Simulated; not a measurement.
`NC(=O)[SiH2]CCl` + NH₃ → `N[SiH2]CCl` + `NC=O`  (ligand exchange at the Si–C bond)

Gas-phase electronic energies from the program, PBE0-D4/def2-TZVP geometries. CBS: MP2 limit from def2 TZ/QZ plus the TZ coupled-cluster correction, frozen cores. This one scheme is used for every species. Functionals use def2-TZVPP. B3LYP here is the variant with VWN-RPA as its local correlation; programs differ in this. Each species was taken in one conformer, which may not be the lowest.

`NC(=O)[SiH2]CCl`:

Z-matrix (Å, degrees):
```
Si
C 1 1.876
C 1 1.922 2 105.8
H 1 1.482 2 110.4 3 116.6
H 1 1.488 2 110.7 3 -121.5
Cl 2 1.785 1 109.5 3 -175.8
H 2 1.090 1 110.6 3 -56.5
H 2 1.090 1 112.1 3 64.7
O 3 1.219 1 117.4 2 43.6
N 3 1.352 1 119.9 2 -136.5
H 10 1.009 3 119.2 1 -179.1
H 10 1.004 3 121.6 1 1.3
```

NH₃:

```xyz
4

N    -0.256   -0.050   -0.108
H     0.477   -0.219   -0.786
H    -0.159    0.910    0.201
H    -0.063   -0.640    0.692
```

`N[SiH2]CCl`:

```xyz
10

N     0.196   -1.433   -0.903
Si    0.298   -0.479    0.514
C    -0.427    1.258    0.362
Cl    0.405    2.113   -0.972
H     0.695   -1.156   -1.733
H    -0.658   -1.912   -1.133
H     1.723   -0.306    0.888
H    -0.461   -1.181    1.584
H    -1.492    1.249    0.124
H    -0.281    1.848    1.269
```

`NC=O`:

Cartesian coordinates in Å:
```
N -0.547 -0.356 0.230
C 0.524 0.335 -0.217
O 1.672 -0.017 -0.100
H -0.405 -1.234 0.700
H -1.480 -0.010 0.102
H 0.236 1.281 -0.715
```

```csv
level,ΔE (kcal/mol),difference from CCSD(T)/CBS
PBE-D4,-13.0,2.3
r2SCAN-D4,-15.1,0.2
PBE0-D4,-14.7,0.6
B3LYP-D4,-15.3,0.0
ωB97X-V,-15.6,-0.3
ωB97M-V,-15.7,-0.4
B2PLYP,-16.2,-0.9
PBE,-13.6,1.7
r2SCAN,-15.3,0.0
PBE0,-15.3,0.0
B3LYP,-16.2,-0.9
HF/def2-TZVPP,-20.1,-4.8
MP2/def2-TZVPP,-16.2,-0.9
SCS-MP2/def2-TZVPP,-16.6,-1.3
CCSD/def2-TZVPP,-16.3,-1.0
CCSD(T)/def2-TZVPP,-15.3,0.0
HF/def2-QZVPP,-20.3,-5.0
MP2/def2-QZVPP,-16.2,-0.9
SCS-MP2/def2-QZVPP,-16.6,-1.3
HF/CBS(def2),-20.3,-5.0
MP2/CBS(def2),-16.1,-0.8
CCSD/CBS(def2),-16.2,-0.9
CCSD(T)/CBS,-15.3,0
```

Largest T1 diagnostic among the species: 0.016.

The D4 term adds +0.9 kcal/mol with B3LYP and +0.5 kcal/mol with PBE0; it sums over pairs of atoms, weighted by their polarisabilities, and B3LYP, whose exchange is more repulsive, gets the larger term. In def2-TZVPP, CCSD(T) changes the Hartree–Fock value by +4.8 kcal/mol (the triples alone add +1.0 kcal/mol) and MP2 changes it by +4.0 kcal/mol.

CCSD(T)/CBS has its own doubt, a few kJ/mol and more with outer-core shells, so smaller differences from it don't rank the levels.

Wall times of runs on species here (4 to 12 atoms): B97M-V/def2-TZVPP single point (3 runs), 0.85 to 6 s each on 2 to 4 threads; r2SCAN-D4/def2-TZVPP single point (4 runs), 0.55 to 3.8 s each on 2 to 4 threads, plus one NVIDIA H100 GPU for one of the runs; CCSD(T)/def2-TZVPP single point (4 runs), 1.6 to 90 s each on 2 to 4 threads, plus one NVIDIA H100 GPU for one of the runs; PBE0-D4/def2-TZVP relaxation (4 runs), 1.9 to 23 s each on 2 to 4 threads, plus one NVIDIA H100 GPU for one of the runs. They ran on various AMD EPYC and Intel Xeon processors. The hosts and some GPUs were shared, so the times are rough. The program was a development build.
